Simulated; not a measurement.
Problem. All-electron atom: Lr81+ in [Ar] 3d4. All-electron calculation, Dirac Kohn-Sham, BLYP, spin-unpolarised, spherical densities, finite nucleus; open shells fill j = l - 1/2 first; Fermi nuclear charge, rms radius 5.95 fm (estimated from 0.836 A^(1/3) + 0.57 fm). Program: a radial shooting solver on a logarithmic mesh with Libxc functionals.

Spin-orbit splittings of the eigenvalues, e(l+1/2) - e(l-1/2), with zeta = 2 splitting/(2l+1) and mean radii in bohr:

shell  occ.  splitting (eV)  zeta (eV)  <r> j=l-1/2  <r> j=l+1/2
2p        6            6902       4602      0.03714      0.04880
3p        6               ?          ?       0.1101       0.1286
3d        4           354.3      141.7       0.1092       0.1145

Estimate the 3p splitting.

Solution. 1800 eV (zeta = 1200 eV).

The calculation behind this needed 0.06 s of wall time on one thread (processor not recorded).
